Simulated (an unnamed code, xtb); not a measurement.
One start relaxed at several levels (xtb for GFN2-xTB, else the unnamed code in def2-TZVP; correlated levels with the program's default frozen cores; the unnamed code runs restricted): SiH2(Me)2 (intended: SMILES C[SiH2]C), torsions set: C2-Si1-C3-H9 = 0 deg, C3-Si1-C2-H6 = 60 deg.

```xyz
11

Si     0.3981    -0.3858    -0.5286
C     -0.6602     1.1538    -0.8639
C      0.3205    -0.8224     1.3181
H      1.7915    -0.1181    -0.9124
H     -0.1114    -1.5143    -1.3217
H     -0.3096     2.0103    -0.2946
H     -1.6970     0.9821    -0.5900
H     -0.6411     1.4298    -1.9149
H     -0.3100    -0.1221     1.8576
H      1.3057    -0.7953     1.7754
H     -0.0865    -1.8177     1.4750
```
Charge 0, spin multiplicity 1.

MP2 started from a stationary point reached with PBE/def2-TZVP. The start has about Cs symmetry, which a relaxation tends to keep; saddle points are then followed down their imaginary modes, and whether a run stops on one can hang on numerical noise. Bonds are judged by distance (1.2 times the sum of covalent radii, 1.32 for bridging hydrogen, 1.5 where pieces are held stiffly; atoms across a flat four-ring of two O, N, S or halogen bridges, and doubly bridged s-block atoms, are not joined).

| level | first stationary point | lowering from it (kcal/mol) | final structure | point group | C–Si bonds (Å) | C–H bonds (Å) | Si–H bonds (Å) | lowest mode (cm⁻¹) | rough cost (core-s, shared machine) |
|---|---|---|---|---|---|---|---|---|---|
| GFN2-xTB | first-order saddle, 126i cm⁻¹ | 0.8 | same bonds | C2v | 1.899 | 1.086 to 1.087 | 1.470 | 116 | - |
| PBE | first-order saddle, 159i cm⁻¹ | 1.4 | same bonds | C2v | 1.884 | 1.099 to 1.100 | 1.500 to 1.501 | 151 | 200 |
| PBE0 | first-order saddle, 166i cm⁻¹ | 1.5 | same bonds | C2v | 1.873 | 1.092 to 1.093 | 1.491 | 155 | 400 |
| MP2 | minimum | 0.0 | same bonds | C2v | 1.875 | 1.091 to 1.092 | 1.483 | 160 | 500 (from a pre-relaxed start) |
